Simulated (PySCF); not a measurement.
Al(Cl)3(NH3) (AlCl₃H₃N), SMILES N.[Cl][Al]([Cl])[Cl] (of its parts, which are bonded in the computed structure), neutral, multiplicity 1.

Geometry: B3LYP-D3(BJ)/def2-SVP. The isomer is the one that the SMILES or the coordinates give; other isomers of the formula were not compared.

Two levels are set side by side: PBE/def2-TZVP (PySCF) and PBE0/def2-TZVP (PySCF). Same geometry, gas phase. Differences are taken from unrounded values.

```json
[
 {"quantity": "orbital gap (eV)", "PBE0": "8.03", "PBE": "5.79", "PBE minus PBE0": "-2.24"},
 {"quantity": "highest occupied level (eV)", "PBE0": "-8.53", "PBE": "-7.11", "PBE minus PBE0": "1.41"},
 {"quantity": "lowest empty level (eV)", "PBE0": "-0.50", "PBE": "-1.32", "PBE minus PBE0": "-0.83"},
 {"quantity": "dipole moment (D)", "PBE0": "6.22", "PBE": "6.09", "PBE minus PBE0": "-0.13"},
 {"quantity": "mean polarisability (bohr³)", "PBE0": "66.5", "PBE": "69.4", "PBE minus PBE0": "3.0"}
]
```

PBE's occupied levels lie high since its potential decays too fast outside the molecule; exact exchange lowers them and widens the gap. PBE's more diffuse valence density responds more strongly to a field. Differences between two approximate levels are no errors against the true value.

Rough cost on one machine, each run with all the roots and properties that it gave: PBE0 against PBE within a factor of 2.
